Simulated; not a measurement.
The numbers below are computed, except where a source is named.
All-electron atom: Hs5+ in [Rn] 5f14 6d3. Level of theory: non-relativistic Kohn-Sham, PBE, spin-polarised, spherical densities, point nucleus; open shells are filled with parallel spins first (spin-orbit coupling, left out, can overturn this in heavy ions); relativity is left out, which matters for an element this heavy (a radial shooting solver on a logarithmic mesh with Libxc functionals).

Radial electron density D(r) = 4 pi r^2 rho(r):

r (bohr)  D(r) (e/bohr)   spin D(r)
0.001364          15.93  -0.0000664
0.001601          20.84  -0.0000869
0.001864          26.69   -0.000111
0.00217           33.86   -0.000141
0.002547          43.00   -0.000179
0.002965          53.26   -0.000222
0.003479          65.68   -0.000275
0.00405           78.77   -0.000330
0.004715          92.64   -0.000390
0.005533          107.3   -0.000456
0.006441          120.1   -0.000519
0.007499          130.7   -0.000577
0.0088            138.2   -0.000631
0.01024           141.2   -0.000667
0.01193           140.2   -0.000665
0.014             136.4   -0.000556
0.01629           132.9   -0.000196
0.01897           133.2    0.000749
0.02226           140.8     0.00310
0.02591           156.0     0.00780
0.03017           176.2      0.0167
0.0354            196.2      0.0327
0.04121           206.4      0.0561
0.04798           204.2      0.0868
0.0563            192.5       0.121
0.06554           182.9       0.144
0.07692           185.5       0.142
0.08954           198.8       0.103
0.1042            209.1      0.0392
0.1223            200.6     -0.0141
0.1424            175.6  -0.0000652
0.1658            154.3      0.0941
0.1946            153.7       0.217
0.2265            164.0       0.246
0.2637            157.7       0.142
0.3094            122.0     0.00835
0.3602            82.31      0.0511
0.4194            63.40       0.299
0.4921            66.43       0.535
0.5729            70.05       0.452
0.667             61.10       0.119
0.7827            43.47     -0.0630
0.9112            29.39       0.305
1.061             21.20        1.16
1.245             16.03        2.12
1.449             11.60        2.55
1.701             7.054        2.29
1.98              3.657        1.61
2.305             1.568       0.884
2.705            0.5199       0.363
3.149            0.1461       0.119
3.666           0.03154      0.0284
4.301          0.004397     0.00419
5.008         0.0004479    0.000439

D(r) has 5 maxima, at r = 0.0106, 0.0432, 0.107, 0.236, 0.559 bohr, and minima at 0.0175, 0.0693, 0.180, 0.436 bohr, inside which lie 1.88, 11.39, 31.66, 61.91 electrons.

The calculation behind this took 0.27 s (wall time) on one thread (processor not recorded).
